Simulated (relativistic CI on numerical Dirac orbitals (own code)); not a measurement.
**The 9-electron sequence from Ac⁸⁰⁺ to Lr⁹⁴⁺**

Computed by Dirac-Coulomb-Breit CI, KLI orbitals optimised for each configuration, a model potential for QED, unscaled Slater integrals (own radial code, finite nucleus).

CI space (outside the closed core 1s2): 2s²2p⁵, 2s2p⁶, 2s²2p⁴3s, 2p⁶3s, 2s²2p⁴3p, 2p⁶3p, 2p⁶3d. Levels of other configurations are missing.

Energies above each ion's lowest level, in eV. Levels are followed by their leading LS label, which can pass from one level to another where the coupling changes.

| Ion | 2s²2p⁵ ²P°3/2 | 2s²2p⁵ ²P°1/2 | 2s2p⁶ ²S1/2 | 2s²2p⁴3s ⁴P5/2 | 2s²2p⁴3s ²P3/2 | 2s²2p⁴3s ²S1/2 | 2s²2p⁴3p ⁴P°3/2 |
| --- | --- | --- | --- | --- | --- | --- | --- |
| Ac⁸⁰⁺ | 0 | 3327.6 | 3977.6 | 12240 | 12254 | 12326 | 12426 |
| Th⁸¹⁺ | 0 | 3514.2 | 4176.3 | 12507 | 12522 | 12596 | 12697 |
| Pa⁸²⁺ | 0 | 3710.2 | 4385.7 | 12776 | 12791 | 12866 | 12970 |
| Cm⁸⁷⁺ | 0 | 4844.1 | 5584.4 | 14136 | 14152 | 14234 | 14349 |
| Bk⁸⁸⁺ | 0 | 5105.4 | 5859 | 14410 | 14427 | 14510 | 14627 |
| Cf⁸⁹⁺ | 0 | 5379.6 | 6146.1 | 14685 | 14702 | 14786 | 14905 |
| Es⁹⁰⁺ | 0 | 5667.3 | 6446.9 | 14959 | 14977 | 15063 | 15184 |
| Fm⁹¹⁺ | 0 | 5969.2 | 6761.3 | 15234 | 15252 | 15339 | 15462 |
| Md⁹²⁺ | 0 | 6286.1 | 7091 | 15509 | 15527 | 15616 | 15741 |
| No⁹³⁺ | 0 | 6618.8 | 7436.2 | 15783 | 15801 | 15892 | 16019 |
| Lr⁹⁴⁺ | 0 | 6968 | 7796.6 | 16057 | 16076 | 16168 | 16296 |

The lowest level keeps the configuration 2s²2p⁵ and J = 3/2 throughout.

Between Z = 100 and 103 the energy of 2s²2p⁵ ²P°1/2 follows a local power law Z^5.2. For orientation: electrostatic splittings inside a shell grow about linearly with the screened charge, excitations that change n as its square, and fine structure as its fourth power; written in Z itself the exponents are larger, since the screened charge grows faster in proportion.

Run times: 11 timed runs behind this took 0.11 to 0.14 s of wall time each (median 0.12 s), on one thread (processor not recorded).
